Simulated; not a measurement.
Results of a calculation; reference values are marked as such.
Ionisation ladder of zinc, from Zn to Zn21+. Each ion is in the ground configuration listed by NIST, and IE = E(next ion) - E(this ion). Level of theory: scalar-relativistic Kohn-Sham, exchange-only LDA, spin-polarised, spherical densities, point nucleus; open shells are filled with parallel spins first (a radial shooting solver on a logarithmic mesh with Libxc functionals).

| species | configuration | E (hartree) | IE, Delta-SCF (eV) | -e(HOMO) (eV) | HOMO | <r> HOMO (bohr) | IE, NIST (eV) | kind | error (eV) |
|---|---|---|---|---|---|---|---|---|---|
| Zn | [Ar] 3d10 4s2 | -1790.66463 | 8.667 | 5.192 | 4s | 2.69 | 9.394 | exp. | -0.727 |
| Zn+ | [Ar] 3d10 4s1 | -1790.34613 | 18.079 | 13.931 | 4s up | 2.41 | 17.964 | exp. | +0.115 |
| Zn2+ | [Ar] 3d10 | -1789.68173 | 38.857 | 29.586 | 3d | 0.885 | 39.723 | exp. | -0.866 |
| Zn3+ | [Ar] 3d9 | -1788.25374 | 59.235 | 48.615 | 3d down | 0.827 | 59.57 | exp. | -0.338 |
| Zn4+ | [Ar] 3d8 | -1786.07688 | 82.035 | 70.269 | 3d down | 0.781 | 83 | semi-emp. | -0.565 |
| Zn5+ | [Ar] 3d7 | -1783.06216 | 106.93 | 94.165 | 3d down | 0.743 | 108 | semi-emp. | -1.1 |
| Zn6+ | [Ar] 3d6 | -1779.13257 | 133.67 | 120.02 | 3d down | 0.710 | 134 | semi-emp. | -0.2 |
| Zn7+ | [Ar] 3d5 | -1774.22031 | 171.85 | 156.61 | 3d up | 0.670 | 174 | semi-emp. | -2.0 |
| Zn8+ | [Ar] 3d4 | -1767.90491 | 203.50 | 187.41 | 3d up | 0.645 | 203 | semi-emp. | +0.5 |
| Zn9+ | [Ar] 3d3 | -1760.42645 | 236.78 | 219.90 | 3d up | 0.624 | 238 | theory | -1.2 |
| Zn10+ | [Ar] 3d2 | -1751.72512 | 271.58 | 253.96 | 3d up | 0.604 | 274.4 | semi-emp. | -2.8 |
| Zn11+ | [Ar] 3d1 | -1741.74484 | 307.79 | 289.49 | 3d up | 0.587 | 311 | semi-emp. | -3.0 |
| Zn12+ | [Ar] | -1730.43369 | 416.52 | 398.93 | 3p | 0.606 | 418 | semi-emp. | -1.1 |
| Zn13+ | [Ne] 3s2 3p5 | -1715.12702 | 452.06 | 434.33 | 3p down | 0.596 | 453.4 | semi-emp. | -1.3 |
| Zn14+ | [Ne] 3s2 3p4 | -1698.51399 | 487.58 | 469.96 | 3p down | 0.587 | 491 | semi-emp. | -3.0 |
| Zn15+ | [Ne] 3s2 3p3 | -1680.59585 | 535.96 | 516.92 | 3p up | 0.576 | 540 | semi-emp. | -4.0 |
| Zn16+ | [Ne] 3s2 3p2 | -1660.89976 | 574.38 | 555.22 | 3p up | 0.568 | 578 | semi-emp. | -3.4 |
| Zn17+ | [Ne] 3s2 3p1 | -1639.79158 | 612.73 | 593.71 | 3p up | 0.560 | 613 | semi-emp. | -0.6 |
| Zn18+ | [Ne] 3s2 | -1617.27420 | 694.14 | 677.24 | 3s | 0.564 | 698 | semi-emp. | -3.4 |
| Zn19+ | [Ne] 3s1 | -1591.76498 | 737.54 | 720.29 | 3s up | 0.557 | 737.37 | semi-emp. | +0.2 |
| Zn20+ | [Ne] | -1564.66089 | 1849.7 | 1794.1 | 2p | 0.194 | 1847 | semi-emp. | +2.9 |
| Zn21+ | [He] 2s2 2p5 | -1496.68531 | 1961.9 | 1906.1 | 2p down | 0.191 | 1961 | semi-emp. | +0.9 |

Reference values: NIST Atomic Spectra Database (exp. = measured, semi-emp. = semi-empirical, theory = theoretical value adopted there). Errors are taken from the NIST values before rounding. The ionisation energy per charge of the ion left behind rises most, in proportion, at Zn20+ ([Ne]), from 36.877 to 88.081 eV. Against the entries that are not theoretical the mean signed error is -0.8 % and the largest -7.7 %. Open shells are spherical and high-spin; term and fine-structure splittings are not resolved.

Timing: 23 timed runs behind this took 0.07 to 3.5 s of wall time each (median 0.12 s), on one thread (processor not recorded).
